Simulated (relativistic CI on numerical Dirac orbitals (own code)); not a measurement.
Radial Dirac CI calculation of Es4+: levels, rates and radial parameters.

Command:

```sh
python run_levels.py task.json out
```

Input:

```
atom Es  Z=99  charge=4  electrons=95
nucleus A=252  rms_radius_fm=5.8505
hamiltonian dirac-coulomb  breit=on  qed=on  c_scale=1
orbitals kli  potential=per-configuration
slater_scale 0.85
correlation p86
mixing on
configurations
  [Rn] 5f9
  [Rn] 5f8 6d
  [Rn] 5f8 7s
  [Xe] 4f14 5d10 5f11 6s2 6p4
  [Xe] 4f14 5d10 5f10 6s2 6p5
  [Rn] 5f8 5g
  [Rn] 5f8 7p
  [Rn] 5f8 6f
  [Rn] 5f7 7s2
  [Xe] 4f14 5d10 5f11 6p6
  [Xe] 4f14 5d10 5f10 6s 6p6
end
```

Hardware: one thread of Intel Xeon 6975P-C, on a shared host. Rates were computed among at most 200 levels.

Question: How large is the problem, and how long does it take?

Answer: 14963 determinants at the lowest M give 14963 levels; 109 SCF iterations in all; about 27 s of CPU and 0.77 GiB at the peak.
